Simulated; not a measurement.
All-electron atom: Al3+ in 1s1 2s2 2p6 3s1 (not the ground configuration). All-electron calculation, scalar-relativistic Kohn-Sham, LDA (Slater exchange, VWN5 correlation), spin-polarised, spherical densities, finite nucleus; open shells are filled with parallel spins first; Fermi nuclear charge, rms radius 3.061 fm. Program: a radial shooting solver on a logarithmic mesh with Libxc functionals.

Normalised radial functions P(r) = r R(r), r in bohr:

```
   r/bohr * 2s down, o 2p up, + 3s down (the largest magnitude, 1.35, reaches the edge; | marks zero, & curves that meet)
 0.003852                             o+*
 0.004343                             o+*
 0.004858                             o+*
 0.005477                             o+ *
 0.006176                             o+ *
 0.006908                             o+ *
 0.007788                             o+  *
 0.008781                             o+  *
 0.009822                             o + *
  0.01107                             o +  *
  0.01249                             o +  *
  0.01397                             o +   *
  0.01575                             o +   *
  0.01761                             o +    *
  0.01986                             |o +    *
  0.02239                             |o +    *
  0.02504                             |o +     *
  0.02824                             |o +      *
  0.03184                             |o  +     *
  0.03561                             | o +      *
  0.04015                             | o +       *
  0.04527                             |  o+       *
  0.05063                             |  o+       *
  0.05709                             |   &        *
  0.06437                             |   +o       *
    0.072                             |   +o      *
  0.08118                             |   +  o    *
  0.09153                             |   +   o  *
   0.1024                             |  +     o*
   0.1154                             |  +    *  o
   0.1301                             | +   *     o
   0.1456                             |+ *          o
   0.1641                             &               o
   0.1836                         * + |                 o
    0.207                     *    +  |                   o
   0.2334                 *       +   |                     o
    0.261              *        +     |                       o
   0.2943          *           +      |                        o
   0.3318       *             +       |                         o
   0.3712    *                +       |                         o
   0.4185   *                 +       |                         o
   0.4718  *                  +       |                        o
   0.5278  *                    +     |                       o
    0.595    *                   +    |                     o
   0.6709      *                    + |                   o
   0.7504         *                   +                o
   0.8461            *                |   +          o
    0.954                *            |      +    o
    1.067                   *         |        o+
    1.203                      *      |      o     +
    1.356                        *    |    o         +
    1.517                          *  |  o            +
    1.711                           * | o             +
    1.913                            *|o             +
    2.157                             *o            +
    2.432                             &           +
    2.721                             &         +
    3.068                             &      +
    3.459                             &    +
    3.869                             &  +
    4.362                             & +
    4.918                             &+
    5.501                             &
    6.202                             &
```

2s down: eigenvalue -165.48 eV, 1 radial node at r = 0.162 bohr, <r> = 0.592 bohr, 90 % of the charge inside 0.931 bohr. 2p up: eigenvalue -133.90 eV, 0 radial nodes, <r> = 0.533 bohr, 90 % of the charge inside 0.895 bohr. 3s down (empty): eigenvalue -37.122 eV, 2 radial nodes at r = 0.158, 0.738 bohr, <r> = 1.90 bohr, 90 % of the charge inside 2.82 bohr.

The calculation behind this took 0.11 s (wall time) on one thread (processor not recorded).
